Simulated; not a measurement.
Reactions of C2H9BSi2, SMILES `CB1[SiH2]C[SiH2]1`.

Computed with an electronic-structure code on PBE0-D4/def2-TZVP structures; ΔE is electronic, products minus reactants. CBS: MP2 limit from def2 TZ/QZ plus the TZ coupled-cluster correction, frozen cores. This one scheme is used for every species, atoms too. No spin–orbit coupling; open shells (•) take unrestricted orbitals. Spin–orbit coupling would lower the free atoms: a little for B, C, Si. For V outer-core shells are correlated without core-valence functions, so the limit isn't a true one: a few kJ/mol of doubt a bond, and 10 to 20 or more in all where bonds break to atoms. Scalar relativity is left out up to krypton. Each species was taken in one conformer, which may not be the lowest.

```tsv
reaction	MP2/CBS(def2) (kJ/mol)	CCSD/CBS(def2) (kJ/mol)	HF/CBS(def2) (kJ/mol)
`CB1[SiH2]C[SiH2]1` → `BC(=C)[SiH2][SiH3]`	49	43	2
`CB1[SiH2]C[SiH2]1` + H₂ → `B1[SiH2]C[SiH2]1` + CH₄	-11	-21	-42
`CB1[SiH2]C[SiH2]1` → B• + 2 C• + 9 H• + 2 Si•	4911	4835	3751
`CB1[SiH2]C[SiH2]1` + `CN[Si](O)(F)Cl` → `CN[Si](F)(Cl)OC` + `B1[SiH2]C[SiH2]1`	114	105	88
`CB1[SiH2]C[SiH2]1` → `CB[SiH]1C[SiH2]1`	-2	21	71
`CB1[SiH2]C[SiH2]1` → `B1[SiH2]C[SiH2]1` + `[CH2]` (triplet)	502	475	332
`CB1[SiH2]C[SiH2]1` + `[NH]=[V]([NH2])([NH2])[NH2]` → `C[N]=[V]([NH2])([NH2])[NH2]` + `B1[SiH2]C[SiH2]1`	32	55	51
```

(1) Give the CCSD(T)/CBS values in the same order. (Estimate.)

Largest T1 diagnostic: 0.032, for `[NH]=[V]([NH2])([NH2])[NH2]`, so its coupled-cluster energy is less sure.

Results:

(1) Computed: 44, -16, 4890, 107, 9, 487, 54 kJ/mol.

Wall-clock times of runs on species here (2 to 15 atoms): PBE0-D4/def2-TZVP relaxation (11 runs), 0.15 to 96 s each on 2 to 4 threads, plus one NVIDIA H100 GPU for 3 of the runs; PBE0-D4/def2-TZVP vibrational analysis (6 runs), 0.15 s to 3.1 min each on 2 to 4 threads, plus one NVIDIA H100 GPU for 2 of the runs. They ran on various AMD EPYC and Arm Neoverse processors (where recorded). Some hosts and some GPUs were shared, so the times are rough. The program was a development build.
